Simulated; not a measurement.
Results of a calculation; reference values are marked as such.
Pm+, 60 electrons, occupied as [Xe] 4f5 6s1 (the NIST ground configuration).

Level of theory: scalar-relativistic Kohn-Sham, PBE, spin-unpolarised, spherical densities, point nucleus (a radial shooting solver on a logarithmic mesh with Libxc functionals).

Energy parts (eV):
total: -272667.61
kinetic: 290847.57
electron-nucleus: -662656.31
Hartree: 105358.65
exchange-correlation: -6217.52

Orbitals (lengths in bohr, moments of r in powers of bohr; <r^-3> diverges for s and p1/2):
orbital  occ.  eigenvalue (eV)  <r^-3>
1s          2        -45030.55       -
2s          2        -7326.379       -
2p          6        -6542.933    9578
3s          2        -1602.294       -
3p          6        -1356.332    1966
3d         10        -1019.383   267.6
4s          2        -323.3724       -
4p          6        -242.6804   429.9
4d         10        -128.7491   48.38
4f          5          -8.1524   5.507
5s          2         -47.9395       -
5p          6         -28.7240   57.02
5d          0          -7.2652   2.480
6s          1          -8.3105       -
6p          0          -5.2742   5.299

The highest occupied level is 4f at -8.152 eV. Summed over all electrons, <r^2> = 59.77 bohr^2, which gives a Langevin (diamagnetic) susceptibility term of -47.3 x 10^-6 cm^3/mol. For comparison, the ionisation energy in NIST's Atomic Spectra Database is 10.94 eV (semi-empirical). In exact Kohn-Sham theory the highest level is minus the ionisation energy, but local and semilocal functionals leave it too shallow, through self-interaction and a potential that decays too fast; potentials with the right tail come closer. The density falls to 0.001 e/bohr^3 at r = 4.57 bohr.

Beside tabulated values, note that spin-unpolarised runs miss the spin-polarisation part of the exchange energy of open shells.

Time and hardware: the calculation behind this needed 0.23 s of wall time on one thread of Arm Neoverse N1. The host was shared with other jobs, which can slow a run.
